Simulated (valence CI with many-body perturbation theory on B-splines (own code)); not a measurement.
## Forbidden lines of At⁵¹⁺

Calculated by relativistic CI+MBPT: six valence electrons over a frozen Dirac-Fock core [Ar] 3d10, radial functions for each j: 9 s, 9 p, 8 d, 6 f, 3 g, 1 h, with the one-electron correlation potential Σ1, the two-electron term Σ2, the three-electron term Σ3, Breit, model QED; selected CI, second order for the rest, scaled by the run's own slope (own B-spline code, finite nucleus).

No measured spectrum was set against this ion. As an estimate, large intervals hold to a few tenths of a per cent, small ones and those within an open d or f shell to about a per cent. Among the levels kept, up to 630 cm⁻¹ of a level comes from second order outside the variational space, and about a tenth of that is noise between levels of different J, which matters for small intervals.

Lines 1 to 28 of 28 in falling wavelength, among levels below 3708.4 × 10³ cm⁻¹, chosen from the decays that carry over 1 % of a level's rate. Wavelengths and rates use the calculated energies. Electric multipoles are in the length gauge with retardation, E1 and E2 with the static RPA response of the core. M1 uses the relativistic operator with retardation. Weak lines are less certain than strong ones. Lines between different terms over intervals too small for the method are left out, as are lines whose strength nearly cancels. The highest levels of a list are the least certain. Branching is blank where the lifetime is uncertain.

Levels are named by their leading jj configuration (3d3/2^4 stands for four electrons in 3d with j = 3/2), which in mixed levels can hold well under half, so a name can repeat and another be missing. Letters in brackets count levels of one name in rising energy.

```
λ vac (Å)                               Upper                               Lower  Type   A (s⁻¹)  Branch %
     1140          (4s^2 4p1/2^2 4p3/2^2) J=0          (4s^2 4p1/2^2 4p3/2^2) J=2    E2  7.70e+00     100.0
    320.2      (4s^2 4p1/2^2 4p3/2 4d5/2) J=4      (4s^2 4p1/2^2 4p3/2 4d3/2) J=3    M1  3.58e+05      94.5
    298.5      (4s^2 4p1/2 4p3/2^2 4d5/2) J=5      (4s^2 4p1/2 4p3/2^2 4d3/2) J=4    M1  4.07e+05       2.6
    279.4  (4s^2 4p1/2 4p3/2^2 4d5/2) J=4 [b]  (4s^2 4p1/2 4p3/2^2 4d3/2) J=3 [a]    M1  2.63e+05       1.6
    72.01  (4s^2 4p1/2 4p3/2^2 4d5/2) J=4 [a]      (4s^2 4p1/2^2 4p3/2 4d5/2) J=3    M1  1.87e+07      28.7
    69.16  (4s^2 4p1/2 4p3/2^2 4d5/2) J=4 [b]      (4s^2 4p1/2^2 4p3/2 4d5/2) J=3    M1  4.77e+06      28.2
    69.16  (4s^2 4p1/2 4p3/2^2 4d5/2) J=4 [b]      (4s^2 4p1/2^2 4p3/2 4d5/2) J=3    E2  2.28e+05       1.3
    68.42      (4s^2 4p1/2 4p3/2^2 4d5/2) J=5      (4s^2 4p1/2^2 4p3/2 4d5/2) J=3    E2  9.96e+05       6.3
    66.79            (4s^2 4p1/2 4p3/2^3) J=1          (4s^2 4p1/2^2 4p3/2^2) J=0    M1  2.07e+07      25.0
    65.48  (4s^2 4p1/2 4p3/2^2 4d5/2) J=4 [a]      (4s^2 4p1/2^2 4p3/2 4d5/2) J=4    M1  4.47e+07      68.5
    65.48  (4s^2 4p1/2 4p3/2^2 4d5/2) J=4 [a]      (4s^2 4p1/2^2 4p3/2 4d5/2) J=4    E2  7.76e+05       1.2
    64.92            (4s^2 4p1/2 4p3/2^3) J=2          (4s^2 4p1/2^2 4p3/2^2) J=0    E2  1.10e+06       2.6
    64.48  (4s^2 4p1/2 4p3/2^2 4d5/2) J=4 [b]      (4s^2 4p1/2^2 4p3/2 4d5/2) J=2    E2  1.77e+06      10.4
    63.39      (4s^2 4p1/2 4p3/2^2 4d3/2) J=4      (4s^2 4p1/2^2 4p3/2 4d3/2) J=3    M1  1.09e+07      70.5
    63.39      (4s^2 4p1/2 4p3/2^2 4d3/2) J=4      (4s^2 4p1/2^2 4p3/2 4d3/2) J=3    E2  2.97e+06      19.2
    63.12  (4s^2 4p1/2 4p3/2^2 4d5/2) J=4 [b]      (4s^2 4p1/2^2 4p3/2 4d5/2) J=4    M1  7.64e+06      45.1
    63.12  (4s^2 4p1/2 4p3/2^2 4d5/2) J=4 [b]      (4s^2 4p1/2^2 4p3/2 4d5/2) J=4    E2  1.93e+06      11.4
    63.09            (4s^2 4p1/2 4p3/2^3) J=1          (4s^2 4p1/2^2 4p3/2^2) J=2    M1  5.89e+07      71.1
    63.09            (4s^2 4p1/2 4p3/2^3) J=1          (4s^2 4p1/2^2 4p3/2^2) J=2    E2  3.23e+06       3.9
    62.93      (4s^2 4p1/2^2 4p3/2 4d3/2) J=0          (4s^2 4p1/2^2 4p3/2^2) J=2    M2  3.14e+00          
    62.49      (4s^2 4p1/2 4p3/2^2 4d5/2) J=5      (4s^2 4p1/2^2 4p3/2 4d5/2) J=4    M1  1.15e+07      72.6
    62.49      (4s^2 4p1/2 4p3/2^2 4d5/2) J=5      (4s^2 4p1/2^2 4p3/2 4d5/2) J=4    E2  2.85e+06      18.0
    61.83      (4s^2 4p1/2 4p3/2^2 4d3/2) J=4      (4s^2 4p1/2^2 4p3/2 4d3/2) J=2    E2  1.37e+06       8.9
    61.42            (4s^2 4p1/2 4p3/2^3) J=2          (4s^2 4p1/2^2 4p3/2^2) J=2    M1  3.62e+07      85.8
    61.42            (4s^2 4p1/2 4p3/2^3) J=2          (4s^2 4p1/2^2 4p3/2^2) J=2    E2  4.89e+06      11.6
    60.15                  (4s^2 4p3/2^4) J=0            (4s^2 4p1/2 4p3/2^3) J=1    M1  1.51e+08      10.2
    58.48  (4s^2 4p1/2 4p3/2^2 4d5/2) J=3 [b]      (4s^2 4p1/2^2 4p3/2 4d5/2) J=4    M1  3.25e+07       2.6
    52.31      (4s^2 4p1/2^2 4p3/2 4d5/2) J=4          (4s^2 4p1/2^2 4p3/2^2) J=2    M2  2.05e+04       5.4
```

Time and hardware: the run behind this took 16 min on one thread of Intel Xeon at 2.3 GHz. The host was shared with other jobs.
